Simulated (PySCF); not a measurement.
Magnetic susceptibility: `C1(C#N)=C[C@H]2C=C[C@@H]1C=C2`, C9H7N

Molfile (atoms numbered from 1):
```
C9H7N
     RDKit          3D

 17 18  0  0  0  0  0  0  0  0999 V2000
    3.4825    0.4591    1.4606 N   0  0  0  0  0  0  0  0  0  0  0  0
    2.4688    0.2366    0.9694 C   0  0  0  0  0  0  0  0  0  0  0  0
    1.2194   -0.0063    0.3873 C   0  0  0  0  0  0  0  0  0  0  0  0
    0.9081   -1.0002   -0.4479 C   0  0  0  0  0  0  0  0  0  0  0  0
   -0.5328   -0.9767   -0.8946 C   0  0  1  0  0  0  0  0  0  0  0  0
   -1.3424   -0.9842    0.3898 C   0  0  0  0  0  0  0  0  0  0  0  0
   -1.0391    0.0017    1.2161 C   0  0  0  0  0  0  0  0  0  0  0  0
    0.0474    0.9193    0.6946 C   0  0  2  0  0  0  0  0  0  0  0  0
   -0.4336    1.3906   -0.6623 C   0  0  0  0  0  0  0  0  0  0  0  0
   -0.7367    0.4053   -1.4894 C   0  0  0  0  0  0  0  0  0  0  0  0
    1.5855   -1.7601   -0.7939 H   0  0  0  0  0  0  0  0  0  0  0  0
   -0.7869   -1.7863   -1.5745 H   0  0  0  0  0  0  0  0  0  0  0  0
   -2.0778   -1.7497    0.5548 H   0  0  0  0  0  0  0  0  0  0  0  0
   -1.4840    0.1878    2.1761 H   0  0  0  0  0  0  0  0  0  0  0  0
    0.3084    1.7268    1.3754 H   0  0  0  0  0  0  0  0  0  0  0  0
   -0.5009    2.4418   -0.8734 H   0  0  0  0  0  0  0  0  0  0  0  0
   -1.0929    0.5065   -2.4979 H   0  0  0  0  0  0  0  0  0  0  0  0
  1  2  3  0
  2  3  1  0
  3  4  2  0
  4  5  1  0
  5  6  1  0
  6  7  2  0
  7  8  1  0
  8  9  1  0
  9 10  2  0
  8  3  1  0
 10  5  1  0
  4 11  1  0
  5 12  1  6
  6 13  1  0
  7 14  1  0
  8 15  1  1
  9 16  1  0
 10 17  1  0
M  END
```

Level of theory: GIAO KT3/pcSseg-1 magnetisability, rotational g tensor and spin-rotation constants, non-relativistic, gas phase (PySCF). Geometry: GFN2-xTB.

(1) How diamagnetic is it, and how anisotropic?

(2) Split it along the inertial axes a, b, c into diamagnetic and paramagnetic parts about the centre of mass, with the quadrupole moment.

(3) And the rotational g tensor?

Results:

(1) Isotropic -1189 × 10⁻³⁰ J/T², or -71.6 × 10⁻⁶ cm³/mol; principal values -1418, -1338, -812 × 10⁻³⁰ J/T², anisotropy 571 × 10⁻³⁰ J/T² (root of half the summed squared differences of the principal values). The susceptibility is in cgs units.

(2) 
```tsv
axis	χ (10⁻⁶ cm³/mol)	diamagnetic (10⁻⁶ cm³/mol)	paramagnetic (10⁻⁶ cm³/mol)	summed x² of all electrons (Å²)	quadrupole Θ (D Å)
a	-77.0	-540.4	463.5	199.1	-18.58
b	-57.3	-1108.1	1050.8	65.3	+13.34
c	-80.5	-1122.1	1041.5	62.1	+5.24
```
Anisotropies 2χaa − χbb − χcc = -16.1 and 2χbb − χaa − χcc = +42.9 × 10⁻⁶ cm³/mol. Θ is traceless in Buckingham's convention.

(3) 
| axis | rotational constant (GHz) | g | nuclear part | electronic part |
| --- | --- | --- | --- | --- |
| a | 2.8788 | -0.0241 | 0.6027 | -0.6268 |
| b | 1.1573 | -0.0306 | 0.5407 | -0.5713 |
| c | 1.1449 | -0.0152 | 0.5450 | -0.5602 |

Asymmetric top; isotopes 12C, 1H, 14N; no vibrational averaging.

Run time: the PySCF run behind this (17 atoms in its input) took 52 s (wall time) on one thread of Arm Neoverse V2, with a peak memory of 0.77 GiB. The host was shared with other jobs, which can slow a run.
